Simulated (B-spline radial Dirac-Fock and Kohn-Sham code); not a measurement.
## What relativity does to the binding energies of Es⁷⁹⁺

System: Es⁷⁹⁺ in the configuration [Ar] 3d2.

Both columns are ΔSCF binding energies of the configuration average from a B-spline atomic structure program: non-relativistic Hartree-Fock with a point nucleus, and Dirac-Fock with a finite nucleus and the Coulomb interaction alone, averaged over the two j levels with weights 2j+1.

```csv
shell,Hartree-Fock (eV),Dirac-Fock (eV),shift (eV),shift (%)
1s,124415.7,146389.7,+21973.98,+17.66
2s,27378.5,33752.7,+6374.21,+23.28
2p,26786.3,29134.8,+2348.43,+8.77
3s,11136.5,13066.8,+1930.28,+17.33
3p,10873.6,11719.6,+845.98,+7.78
3d,10512.5,10639.5,+126.96,+1.21
```

Relativity binds 1s, 2s, 2p, 3s, 3p, 3d more strongly, among those listed most of all 2s in relative terms.

Values without a named source are computed, but for edge energies of neutral atoms, which are taken from tables.
